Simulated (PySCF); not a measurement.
C6H9Cl2N.
Atom-mapped SMILES: `[CH3:1][C:2]([CH3:3])([C:4]#[N:5])[CH2:6][CH:7]([Cl:8])[Cl:9]`

Geometry (PBE0-D3(BJ)/def2-SVP, Å), atoms numbered from 1 in this order:
```xyz
18
C6H9Cl2N angstrom
C     -1.1093   -1.2595   -0.1067
C     -0.5349    0.1447    0.1279
C     -1.4618    1.1913   -0.5097
C     -0.4695    0.3947    1.5762
N     -0.3937    0.5833    2.7160
C      0.8823    0.3518   -0.4575
C      2.0232   -0.4183    0.1805
Cl     3.5741    0.3333   -0.2802
Cl     2.0386   -2.1404   -0.2799
H     -0.5376   -2.0338    0.4189
H     -1.0876   -1.4896   -1.1825
H     -2.1526   -1.2989    0.2372
H     -2.4762    1.1177   -0.0930
H     -1.5197    1.0150   -1.5945
H     -1.0914    2.2126   -0.3414
H      0.8635    0.1387   -1.5380
H      1.1351    1.4171   -0.3430
H      1.9769   -0.3866    1.2769
```

The computed photoelectron lines, unassigned: C 1s: 291.21 (area 2), 291.74 (area 1), 292.29 (area 1), 292.56 (area 1), 294.02 (area 1) eV; N 1s: 405.13 eV; Cl 1s: 2828.92 eV; Cl 2p3/2: 206.32 eV.

Theory: delta-SCF UKS SCAN, pcX-2 on the ionised atom, pcseg-1 elsewhere, spin-free X2C (PySCF 2.14.0). One conformer (not necessarily the lowest) at the PBE0-D3(BJ)/def2-SVP geometry, without solvent, vibrations or thermal averaging.

Q: Which carbon gives which C 1s line?

A: 291.21 eV: C1/C3 (methyl carbon); 291.74 eV: C6 (chain CH2 carbon); 292.29 eV: C4 (nitrile carbon); 292.56 eV: C2 (sp3 carbon next to a nitrile); 294.02 eV: C7 (CHCl2 carbon). Lowest listed C 1s: C1/C3, bonded to C and 3 H. Highest, 2.81 eV above it: C7, bonded to 2 Cl, C and H.

Bonded neighbours of each site: C1/C3: C and 3 H; C2: 4 C; C4: N (triple bond) and C; N5: C (triple bond); C6: 2 C and 2 H; C7: 2 Cl, C and H; Cl8/Cl9: C.

Q: Which photon wavelength matches the C 1s of C1/C3 threshold?

A: λ = hc/E = 12398.42 eV Å / 291.21 eV = 42.576 Å.

One atom of each set of topologically equivalent atoms was ionised and stands for the set; in this conformer not all members are related by symmetry, and their own values weren't computed. The 2p values add to the ΔSCF energy of one spin-free hole a correction within the shell (spin–orbit coupling, ligand field). 2p1/2 minus 2p3/2 (ligand field included): Cl 1.65 eV.

Timing: the PySCF run behind this (18 atoms in its input) took 4.5 min of wall time on one thread of Arm Neoverse N1, with a peak memory of 0.62 GiB. The host was shared, so the time is rough.
